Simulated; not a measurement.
The numbers below are computed, except where a source is named.
Rn22+, configuration [Kr] 4d10 4f14 5s2 5p2.

Level of theory: non-relativistic Kohn-Sham, TPSS, spin-polarised, spherical densities, point nucleus; open shells are filled with parallel spins first (spin-orbit coupling, left out, can overturn this in heavy ions); meta-GGA in the generalised Kohn-Sham scheme; relativity is left out, which matters for an element this heavy (a radial shooting solver on a logarithmic mesh with Libxc functionals).

Energy parts (hartree):
part                       energy
total                 -21685.1630
kinetic                21681.3018
electron-nucleus      -50273.5148
Hartree                 7277.9549
exchange-correlation    -370.9049

Orbitals (lengths in bohr, moments of r in powers of bohr; <r^-3> diverges for s and p1/2; r(max) is where P^2 peaks):
| orbital | occ. | eigenvalue (hartree) | <r^-3> | <r^4> | r(max) |
|---|---|---|---|---|---|
| 1s up | 1 | -3228.430 | - | 4.301e-07 | 0.01168 |
| 1s down | 1 | -3228.412 | - | 4.301e-07 | 0.01168 |
| 2s up | 1 | -566.6415 | - | 0.00006808 | 0.06328 |
| 2s down | 1 | -566.6350 | - | 0.00006808 | 0.06328 |
| 2p up | 3 | -547.3467 | 22770 | 0.00004241 | 0.04904 |
| 2p down | 3 | -547.3330 | 22770 | 0.00004241 | 0.04904 |
| 3s up | 1 | -152.6336 | - | 0.002236 | 0.1717 |
| 3s down | 1 | -152.6248 | - | 0.002235 | 0.1717 |
| 3p up | 3 | -143.3698 | 5079 | 0.001956 | 0.1612 |
| 3p down | 3 | -143.3573 | 5079 | 0.001955 | 0.1612 |
| 3d up | 5 | -126.1559 | 916.8 | 0.001269 | 0.1261 |
| 3d down | 5 | -126.1428 | 916.8 | 0.001269 | 0.1261 |
| 4s up | 1 | -49.96808 | - | 0.04463 | 0.3773 |
| 4s down | 1 | -49.94713 | - | 0.04450 | 0.3774 |
| 4p up | 3 | -45.79002 | 1276 | 0.04651 | 0.3748 |
| 4p down | 3 | -45.76621 | 1276 | 0.04633 | 0.3749 |
| 4d up | 5 | -38.06665 | 209.6 | 0.04978 | 0.3635 |
| 4d down | 5 | -38.03936 | 209.8 | 0.04946 | 0.3636 |
| 4f up | 7 | -27.50178 | 51.75 | 0.05404 | 0.3134 |
| 4f down | 7 | -27.47051 | 51.89 | 0.05331 | 0.3133 |
| 5s up | 1 | -22.66656 | - | 0.6105 | 0.7626 |
| 5s down | 1 | -22.45749 | - | 0.6114 | 0.7608 |
| 5p up | 2 | -20.96693 | 363.9 | 0.6934 | 0.7824 |
| 5p down | 0 | -20.76035 | 365.5 | 0.6967 | 0.7808 |

The highest occupied level is 5p up at -570.54 eV. Spin moment in Bohr magnetons: 2. The electron density at the nucleus is 4.582e+05 e/bohr^3. The spin density at the nucleus is -1.999 e/bohr^3 (1s -0.559, 2s 0.306, 3s 0.577, 4s 0.268, 5s -2.591). For comparison, the ionisation energy in NIST's Atomic Spectra Database is 640 eV (theoretical). In exact Kohn-Sham theory the highest level is minus the ionisation energy, but local and semilocal functionals leave it too shallow, through self-interaction and a potential that decays too fast; potentials with the right tail come closer. Virial ratio -V/T = 2.00018. The density falls to 0.001 e/bohr^3 at r = 1.68 bohr.

Timing: the run behind this took 0.29 s of wall time on one thread (processor not recorded).
